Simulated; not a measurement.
The cluster Si4C. Charge 0, multiplicity 1. Geometry B3LYP-D4/def2-SVP, that of the neutral singlet.

```xyz
5

Si   -1.141   -1.120   -0.255
Si   -0.121    1.731    0.861
Si    1.179   -1.521    0.236
Si   -0.400    0.813   -1.343
C     0.483    0.096    0.501
```

The structure comes from a short search, and lower isomers may exist.

Problem. Estimate the orbital energies around the gap (eV) with PBE-D4/def2-TZVP, r2SCAN-D4/def2-TZVP, PBE0-D4/def2-TZVP.

Solution. 
```csv
orbital,PBE-D4/def2-TZVP,r2SCAN-D4/def2-TZVP,PBE0-D4/def2-TZVP
HOMO−5,-8.76,-9.10,-10.00
HOMO−4,-7.01,-7.29,-8.02
HOMO−3,-7.01,-7.27,-8.00
HOMO−2,-6.42,-6.64,-7.39
HOMO−1,-5.75,-5.95,-6.56
HOMO,-5.48,-5.67,-6.28
LUMO,-3.65,-3.64,-3.00
LUMO+1,-3.41,-3.39,-2.72
LUMO+2,-2.45,-2.33,-1.66
LUMO+3,-1.97,-1.84,-1.21
LUMO+4,-1.14,-0.91,-0.36
LUMO+5,-0.68,-0.41,0.10
β HOMO,-5.48,-5.67,-6.28
β LUMO,-3.65,-3.64,-3.00
```

Cost: 3 timed runs behind this (inputs of 5 atoms) needed 3.1 to 8.5 s of wall time each, on 4 threads of Arm Neoverse V1. The hosts were shared with other jobs. The program was a development build.
